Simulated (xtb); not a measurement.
BCl$_{2}$, charge +1, singlet, at a GFN2-xTB geometry (a state made from the parent by changing its charge); GFN2-xTB (xtb).

The xtb input:
```
$ xtb mol.xyz --gfn 2 --chrg 1 --acc 0.1 --json

# file mol.xyz
3

Cl    -0.00000000    -0.00000000    -1.57152695
B      0.00000000     0.00000000     0.00000000
Cl     0.00000000     0.00000000     1.57152695
```

Output, abridged:

```
   ID    Z sym.   atoms
    1   17 Cl     1, 3
    2    5 B      2

           -------------------------------------------------
          |                Calculation Setup                |
           -------------------------------------------------

           -------------------------------------------------
          |                 G F N 2 - x T B                 |
           -------------------------------------------------

          ...................................................
          :                      SETUP                      :
          :.................................................:
          :  # basis functions                  24          :
          :  # atomic orbitals                  22          :
          :  # shells                            8          :
          :  # electrons                        16          :
          :  max. iterations                   250          :
          :  Hamiltonian                  GFN2-xTB          :
          :  restarted?                      false          :
          :  GBSA solvation                  false          :
          :  PC potential                    false          :
          :  electronic temp.          300.0000000     K    :
          :  accuracy                    0.1000000          :
          :  -> integral cutoff          0.3500000E+02      :
          :  -> integral neglect         0.1000000E-08      :
          :  -> SCF convergence          0.1000000E-06 Eh   :
          :  -> wf. convergence          0.1000000E-04 e    :
          :  Broyden damping             0.4000000          :
          :  net charge                          1          :
          :  unpaired electrons                  0          :
          ...................................................

 iter      E             dE          RMSdq      gap      omega  full diag
   1     -9.7975105 -0.979751E+01  0.143E+01    4.04       0.0  T
   2     -9.7475423  0.499682E-01  0.814E+00    6.97       1.0  T
   3     -9.9029602 -0.155418E+00  0.585E+00    4.70       1.0  T
   4     -9.9356895 -0.327293E-01  0.114E+00    5.27       1.0  T
   5     -9.9248448  0.108447E-01  0.195E+00    5.85       1.0  T
   6     -9.9372397 -0.123949E-01  0.743E-01    5.61       1.0  T
   7     -9.9384125 -0.117282E-02  0.506E-01    5.37       1.0  T
   8     -9.9390113 -0.598776E-03  0.241E-01    5.42       1.0  T
   9     -9.9392456 -0.234321E-03  0.915E-03    5.47       6.3  T
  10     -9.9392456 -0.297716E-07  0.206E-03    5.47      28.1  T
  11     -9.9392456 -0.657511E-09  0.344E-04    5.47     168.1  T
  12     -9.9392457 -0.242112E-09  0.939E-05    5.47     614.7  T
  13     -9.9392457 -0.845368E-11  0.157E-06    5.47   36724.4  T

   *** convergence criteria satisfied after 13 iterations ***

         :::::::::::::::::::::::::::::::::::::::::::::::::::::
         ::                     SUMMARY                     ::
         :::::::::::::::::::::::::::::::::::::::::::::::::::::
         :: total energy              -9.894280445485 Eh    ::
         :: gradient norm              0.000049948485 Eh/a0 ::
         :: HOMO-LUMO gap              5.468723709463 eV    ::
         ::.................................................::
         :: SCC energy                -9.939245670782 Eh    ::
         :: -> isotropic ES            0.155119387411 Eh    ::
         :: -> anisotropic ES         -0.006450174520 Eh    ::
         :: -> anisotropic XC         -0.003249901079 Eh    ::
         :: -> dispersion             -0.001472682546 Eh    ::
         :: repulsion energy           0.044965225297 Eh    ::
         :: add. restraining           0.000000000000 Eh    ::
         :: total charge               1.000000000000 e     ::
         :::::::::::::::::::::::::::::::::::::::::::::::::::::

           -------------------------------------------------
          |                Property Printout                |
           -------------------------------------------------

    * Orbital Energies and Occupations

         #    Occupation            Energy/Eh            Energy/eV
      -------------------------------------------------------------
         1        2.0000           -1.2937652             -35.2051
         2        2.0000           -1.2891024             -35.0783
         3        2.0000           -0.8057930             -21.9267
         4        2.0000           -0.7629525             -20.7610
         5        2.0000           -0.7629525             -20.7610
         6        2.0000           -0.7546300             -20.5345
         7        2.0000           -0.7036371             -19.1469
         8        2.0000           -0.7036371             -19.1469 (HOMO)
         9                         -0.5026652             -13.6782 (LUMO)
        10                         -0.5026652             -13.6782
        11                         -0.3253622              -8.8536
        12                         -0.2764552              -7.5227
        13                         -0.2520829              -6.8595
        14                         -0.2520829              -6.8595
        15                         -0.2517317              -6.8500
        16                         -0.2517317              -6.8500
        17                         -0.2516853              -6.8487
        18                         -0.2516853              -6.8487
        19                         -0.2033064              -5.5322
       ...                                ...                  ...
        22                          0.9416143              25.6226
      -------------------------------------------------------------
                  HL-Gap            0.2009719 Eh            5.4687 eV
             Fermi-level           -0.6031511 Eh          -16.4126 eV

     #   Z          covCN         q      C6AA      α(0)
     1  17 Cl       0.846     0.305    90.459    14.550
     2   5 B        1.650     0.390    33.605    12.217
     3  17 Cl       0.846     0.305    90.459    14.550

 Mol. C6AA /au·bohr⁶  :        609.883627
 Mol. C8AA /au·bohr⁸  :      25179.846417
 Mol. α(0) /au        :         41.316691

Wiberg/Mayer (AO) data.
largest (>0.10) Wiberg bond orders for each atom

 ---------------------------------------------------------------------------
     #   Z sym  total        # sym  WBO       # sym  WBO       # sym  WBO
 ---------------------------------------------------------------------------
     1  17 Cl   1.983 --     2 B    1.746     3 Cl   0.237
     2   5 B    3.492 --     1 Cl   1.746     3 Cl   1.746
     3  17 Cl   1.983 --     2 B    1.746     1 Cl   0.237
 ---------------------------------------------------------------------------

Topologies differ in total number of bonds
Writing topology from bond orders to xtbtopo.mol

molecular dipole:
                 x           y           z       tot (Debye)
 q only:        0.000       0.000      -0.000
   full:       -0.000      -0.000       0.000       0.000
molecular quadrupole (traceless):
                xx          xy          yy          xz          yz          zz
 q only:       -2.691       0.000      -2.691       0.000       0.000       5.381
  q+dip:       -4.152       0.000      -4.152       0.000      -0.000       8.304
   full:       -3.456       0.000      -3.456       0.000      -0.000       6.911

           -------------------------------------------------
          | TOTAL ENERGY               -9.894280445485 Eh   |
          | GRADIENT NORM               0.000049948485 Eh/α |
          | HOMO-LUMO GAP               5.468723709463 eV   |
           -------------------------------------------------

normal termination of xtb
```
